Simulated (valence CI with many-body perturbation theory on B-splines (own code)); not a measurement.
# Ra³⁷⁺: M1 decay

Computed by valence CI with perturbative core correlation (CI+MBPT): five valence electrons over a frozen Dirac-Fock core [Kr] 4d10, radial functions for each j: 7 s, 7 p, 7 d, 7 f, 4 g, 2 h, with the one-electron correlation potential Σ1 (screened to all orders), the two-electron term Σ2, the three-electron term Σ3, Breit, model QED; selected single and double excitations, second order for the rest, scaled by the run's own slope (own B-spline code, finite nucleus).

No measured spectrum was set against this ion. As an estimate, large intervals hold to a few tenths of a per cent, small ones and those within an open d or f shell to about a per cent. Among the levels kept, up to 960 cm⁻¹ of a level comes from second order outside the variational space, and about a tenth of that is noise between levels of different J, which matters for small intervals. Only levels of the ground parity were solved; by the run's estimate the other parity begins above the list, which can be wrong where configurations are misplaced.

Lines 1 to 50 of 120 in falling wavelength, among levels below 573630 cm⁻¹, chosen from the decays that carry over 1 % of a level's rate. Wavelengths and rates use the calculated energies. S is in atomic units (e²a₀⁴ for E2 and M2, e²a₀⁶ for E3), for M1 in squared Bohr magnetons. Weak lines are less certain than strong ones. Lines between different terms over intervals too small for the method are left out, as are lines whose strength nearly cancels. Where a level lies close to another of its J and parity, the split of strength between their lines is uncertain.

Levels are named by their leading jj configuration (3d3/2^4 stands for four electrons in 3d with j = 3/2), which in mixed levels can hold well under half, so a name can repeat and another be missing. Letters in brackets count levels of one name in rising energy.

```tsv
λ vac (Å)	Upper	Lower	Type	A (s⁻¹)	S (a.u.)
22300	(4f5/2^3 4f7/2^2) J=21/2	(4f5/2^3 4f7/2^2) J=19/2	M1	1.03e+00	9.28e+00
16200	(4f5/2^4 4f7/2) J=13/2	(4f5/2^4 4f7/2) J=11/2 [a]	M1	6.44e+00	1.42e+01
12880	(4f5/2^3 4f7/2^2) J=17/2 [b]	(4f5/2^3 4f7/2^2) J=19/2	M1	1.05e+00	1.50e+00
11620	(4f5/2^4 4f7/2) J=1/2	(4f5/2^4 4f7/2) J=3/2 [a]	M1	4.74e+01	5.52e+00
9652	(4f5/2^3 4f7/2^2) J=17/2 [b]	(4f5/2^3 4f7/2^2) J=15/2 [b]	M1	1.28e+01	7.69e+00
8772	(4f5/2^4 4f7/2) J=13/2	(4f5/2^4 4f7/2) J=15/2	M1	2.00e+01	7.01e+00
7052	(4f5/2^4 4f7/2) J=11/2 [a]	(4f5/2^4 4f7/2) J=9/2 [a]	M1	1.19e+02	1.86e+01
5861	(4f5/2^3 4f7/2^2) J=9/2 [c]	(4f5/2^3 4f7/2^2) J=7/2 [a]	M1	5.69e+01	4.25e+00
5379	(4f5/2^4 4f7/2) J=11/2 [b]	(4f5/2^4 4f7/2) J=9/2 [b]	M1	1.24e+02	8.56e+00
5226	(4f5/2^4 4f7/2) J=9/2 [b]	(4f5/2^4 4f7/2) J=7/2 [b]	M1	2.07e+02	1.10e+01
4908	(4f5/2^3 4f7/2^2) J=19/2	(4f5/2^3 4f7/2^2) J=17/2 [a]	M1	1.66e+02	1.46e+01
4357	(4f5/2^4 4f7/2) J=9/2 [b]	(4f5/2^4 4f7/2) J=11/2 [a]	M1	3.74e+01	1.15e+00
3966	(4f5/2^4 4f7/2) J=3/2 [b]	(4f5/2^3 4f7/2^2) J=5/2 [a]	M1	1.20e+02	1.11e+00
3870	(4f5/2^3 4f7/2^2) J=5/2 [d]	(4f5/2^3 4f7/2^2) J=7/2 [b]	M1	1.23e+02	1.59e+00
3706	(4f5/2^3 4f7/2^2) J=7/2 [b]	(4f5/2^3 4f7/2^2) J=5/2 [b]	M1	2.02e+02	3.04e+00
3554	(4f5/2^3 4f7/2^2) J=17/2 [b]	(4f5/2^3 4f7/2^2) J=17/2 [a]	M1	8.95e+00	2.68e-01
3446	(4f5/2^3 4f7/2^2) J=15/2 [b]	(4f5/2^3 4f7/2^2) J=13/2 [a]	M1	3.95e+02	9.58e+00
3219	(4f5/2^4 4f7/2) J=9/2 [a]	(4f5/2^4 4f7/2) J=7/2 [a]	M1	1.64e+03	2.03e+01
3079	(4f5/2^3 4f7/2^2) J=5/2 [a]	(4f5/2^4 4f7/2) J=7/2 [b]	M1	6.03e+02	3.92e+00
3038	(4f5/2^3 4f7/2^2) J=7/2 [a]	(4f5/2^3 4f7/2^2) J=5/2 [a]	M1	3.38e+02	2.81e+00
2903	(4f5/2^3 4f7/2^2) J=15/2 [b]	(4f5/2^3 4f7/2^2) J=15/2 [a]	M1	5.93e+01	8.61e-01
2827	(4f5/2^4 4f7/2) J=11/2 [b]	(4f5/2^4 4f7/2) J=13/2	M1	1.30e+02	1.31e+00
2706	(4f5/2^3 4f7/2^2) J=9/2 [b]	(4f5/2^3 4f7/2^2) J=9/2 [a]	M1	3.97e+02	2.92e+00
2703	(4f5/2^3 4f7/2^2) J=3/2 [b]	(4f5/2^4 4f7/2) J=3/2 [b]	M1	1.82e+02	5.34e-01
2693	(4f5/2^4 4f7/2) J=9/2 [b]	(4f5/2^4 4f7/2) J=9/2 [a]	M1	3.64e+01	2.63e-01
2691	(4f5/2^3 4f7/2^2) J=11/2 [b]	(4f5/2^3 4f7/2^2) J=11/2 [a]	M1	5.14e+02	4.46e+00
2680	(4f5/2^4 4f7/2) J=7/2 [b]	(4f5/2^4 4f7/2) J=5/2	M1	1.87e+03	1.07e+01
2587	(4f5/2^3 4f7/2^2) J=9/2 [c]	(4f5/2^3 4f7/2^2) J=9/2 [a]	M1	4.64e+02	2.98e+00
2560	(4f5/2^3 4f7/2^2) J=13/2 [b]	(4f5/2^3 4f7/2^2) J=13/2 [a]	M1	7.82e+01	6.81e-01
2553	(4f5/2^3 4f7/2^2) J=7/2 [b]	(4f5/2^3 4f7/2^2) J=5/2 [a]	M1	2.07e+02	1.02e+00
2450	(4f5/2^3 4f7/2^2) J=13/2 [b]	(4f5/2^3 4f7/2^2) J=11/2 [a]	M1	8.21e+02	6.27e+00
2407	(4f5/2^4 4f7/2) J=11/2 [b]	(4f5/2^4 4f7/2) J=11/2 [a]	M1	4.07e+01	2.53e-01
2324	(4f5/2^3 4f7/2^2) J=9/2 [b]	(4f5/2^4 4f7/2) J=11/2 [b]	M1	4.52e+02	2.10e+00
2310	(4f5/2^3 4f7/2^2) J=5/2 [c]	(4f5/2^3 4f7/2^2) J=5/2 [b]	M1	1.45e+02	3.99e-01
2236	(4f5/2^3 4f7/2^2) J=9/2 [c]	(4f5/2^4 4f7/2) J=11/2 [b]	M1	7.18e+01	2.97e-01
2232	(4f5/2^3 4f7/2^2) J=17/2 [b]	(4f5/2^3 4f7/2^2) J=15/2 [a]	M1	9.34e+00	6.93e-02
2223	(4f5/2^3 4f7/2^2) J=13/2 [c]	(4f5/2^3 4f7/2^2) J=11/2 [a]	M1	7.36e+01	4.20e-01
2204	(4f5/2^3 4f7/2^2) J=15/2 [a]	(4f5/2^4 4f7/2) J=13/2	M1	8.71e+02	5.53e+00
2201	(4f5/2^3 4f7/2^2) J=3/2 [b]	(4f5/2^3 4f7/2^2) J=3/2 [a]	M1	1.03e+02	1.62e-01
2162	(4f5/2^3 4f7/2^2) J=7/2 [a]	(4f5/2^4 4f7/2) J=9/2 [b]	M1	3.49e+02	1.04e+00
2073	(4f5/2^3 4f7/2^2) J=5/2 [d]	(4f5/2^3 4f7/2^2) J=3/2 [a]	M1	2.07e+03	4.10e+00
2055	(4f5/2^3 4f7/2^2) J=13/2 [c]	(4f5/2^3 4f7/2^2) J=15/2 [a]	M1	2.07e+02	9.31e-01
2038	(4f5/2^4 4f7/2) J=7/2 [b]	(4f5/2^4 4f7/2) J=7/2 [a]	M1	9.69e+02	2.43e+00
2000	(4f5/2^3 4f7/2^2) J=3/2 [b]	(4f5/2^3 4f7/2^2) J=5/2 [b]	M1	1.48e+02	1.75e-01
1969	(4f5/2^3 4f7/2^2) J=13/2 [a]	(4f5/2^4 4f7/2) J=13/2	M1	4.14e+03	1.64e+01
1967	(4f5/2^3 4f7/2^2) J=11/2 [b]	(4f5/2^4 4f7/2) J=11/2 [b]	M1	4.01e+02	1.36e+00
1893	(4f5/2^3 4f7/2^2) J=5/2 [d]	(4f5/2^3 4f7/2^2) J=5/2 [b]	M1	8.63e+01	1.30e-01
1835	(4f5/2^3 4f7/2^2) J=13/2 [b]	(4f5/2^4 4f7/2) J=11/2 [b]	M1	3.00e+02	9.64e-01
1811	(4f5/2^3 4f7/2^2) J=11/2 [a]	(4f5/2^4 4f7/2) J=11/2 [a]	M1	3.53e+03	9.32e+00
1808	(4f5/2^4 4f7/2) J=7/2 [a]	(4f5/2^5) J=5/2	M1	8.25e+03	1.45e+01
```

Run time: the run behind this took 6.2 min of wall time on one thread of Intel Xeon at 2.3 GHz. The host was shared with other jobs, which can slow a run.
